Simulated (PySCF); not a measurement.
Ga(H)2(Me)(PH3) (CH₈GaP), SMILES P.[CH3][GaH2] (of its parts, which are bonded in the computed structure), neutral, multiplicity 1. Geometry: r2SCAN-D4/def2-SVP. The structure was generated by enumeration; whether it is a known compound was not checked.

Computed with r2SCAN-D4/def2-SVP (PySCF).

Harmonic wavenumbers (cm⁻¹): 80, 85, 112, 184, 203, 310, 396, 527, 554, 593, 722, 754, 766, 980, 1110, 1112, 1204, 1434, 1435, 1911, 1921, 2434, 2460, 2464, 3027, 3126, 3139. Rotational constants (GHz): 8.465, 2.600, 2.116; symmetry number 1.

Question: Work out the zero-point energy and the ideal-gas rigid-rotor harmonic-oscillator thermochemistry at 298.15 K and 1 atm.

Answer: ZPE = ½ Σ hcν = ½ × 33044 cm⁻¹ = 47.24 kcal/mol. H − E(el) = 52.79 kcal/mol. Entropy in cal/(mol K): translation 40.28, rotation 26.34, vibration 20.27, total 86.89. G − E(el) = 26.89 kcal/mol. Cp = 27.60 cal/(mol K). Modes under 150 cm⁻¹ make the vibrational entropy uncertain.
